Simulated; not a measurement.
The numbers below are computed, except where a source is named.
Species: Pd+. Configuration: [Kr] 4d8 5d1 (not the ground configuration).

Code: a radial shooting solver on a logarithmic mesh with Libxc functionals. Model: scalar-relativistic Kohn-Sham, PBEsol, spin-polarised, spherical densities, point nucleus; open shells are filled with parallel spins first (spin-orbit coupling, left out, can overturn this in heavy ions).

Energy parts (hartree):
total: -5042.57239
kinetic: 5230.14173
electron-nucleus: -12156.33610
Hartree: 2024.36930
exchange-correlation: -140.74733

Orbitals (lengths in bohr, moments of r in powers of bohr; r(max) is where P^2 peaks):
orbital  occ.  eigenvalue (hartree)   r(max)      <r>      <r^4>
1s up       1             -888.3265  0.02066  0.03187  4.889e-06
1s down     1             -888.3265  0.02066  0.03187  4.889e-06
2s up       1             -130.3441   0.1169   0.1384  0.0008762
2s down     1             -130.3311   0.1169   0.1384  0.0008761
2p up       3             -116.9570  0.09341   0.1207  0.0006277
2p down     3             -116.9470  0.09341   0.1207  0.0006276
3s up       1             -24.09753   0.3420   0.3796    0.04174
3s down     1             -24.09016   0.3420   0.3795    0.04170
3p up       3             -19.69909   0.3351   0.3789    0.04488
3p down     3             -19.69080   0.3351   0.3789    0.04482
3d up       5             -12.70927   0.2822   0.3578    0.04399
3d down     5             -12.69702   0.2823   0.3577    0.04389
4s up       1              -3.88678   0.8504   0.9428      1.527
4s down     1              -3.83392   0.8494   0.9418      1.522
4p up       3              -2.62531   0.9082    1.034      2.359
4p down     3              -2.57055   0.9070    1.033      2.359
4d up       5              -0.83590    1.076    1.373      9.728
4d down     3              -0.78206    1.075    1.383      10.26
5s up       0              -0.57463    2.273    2.645      99.05
5s down     0              -0.54412    2.299    2.679      101.9
5p up       0              -0.35892    2.794    3.397      281.8
5p down     0              -0.33345    2.844    3.354      250.5
5d up       1              -0.15800    5.179    5.768       2090

The highest occupied level is 5d up at -4.299 eV. The configuration is held as typed, so some empty levels lie below it. Spin moment in Bohr magnetons: 3. The density falls to 0.001 e/bohr^3 at r = 4.05 bohr.

The calculation behind this took 0.19 s (wall time) on one thread (processor not recorded).
